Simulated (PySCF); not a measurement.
Isomers of CH4B2O. All species are isolated molecules in the gas phase. One relaxed conformer stands for each flexible species; it need not be the lowest. Strings in code marks are SMILES.

B3LYP has the VWN-RPA correlation part, as in Gaussian. Delta-SCF ions had no search for a lower state. Excitations are Tamm–Dancoff values on a coarser integration grid. The basis has no diffuse functions, so Rydberg states are missing or too high.

A: `C=BBO`
B: `B=BCO`
C: `BBC=O`
D: `O1BBC1`
E: `B=BOC`
F: `CBB=O`

Question: Order them by vertical ionisation energy (Delta-SCF) (lowest first) at the level B3LYP-D3(BJ)/def2-TZVP (PySCF).

Answer: E (7.21 eV), B (7.96 eV), A (9.18 eV), C (9.62 eV), D (10.03 eV), F (11.90 eV)
